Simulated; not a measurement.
Frontier orbitals of `BC1CC1`.

Charge 0, multiplicity 1. Geometry: relaxed with PBE0-D4/def2-TZVP. Basis def2-TZVPP, the Gaussian-basis code of the program.

Orbital energies of one run (eV). Highest occupied ones, from the top: -7.98, -8.25, -8.76, -9.60, -10.05, -11.64, -13.11, -14.19, -16.61, -16.67, -23.75, -183.77, -277.62, -278.15. Empty: -1.47, 1.08, 1.56, 1.99, 2.16, 2.43.

(1) Which functional gave them?
A. r2SCAN0
B. PBE0
C. HSE06 (plane-wave form)
D. LC-ωPBE

Answers

(1) C. HOMO energies: HSE06 -7.98, r2SCAN0 -8.54, LC-ωPBE -11.18, PBE0 -8.38 eV.

LC-ωPBE has ω = 0.4 bohr⁻¹.

Wall time of a run on this molecule: PBE0-D4/def2-TZVP vibrational analysis, 2.6 min. It ran on 2 threads of Arm Neoverse V1. Shared host; development build.
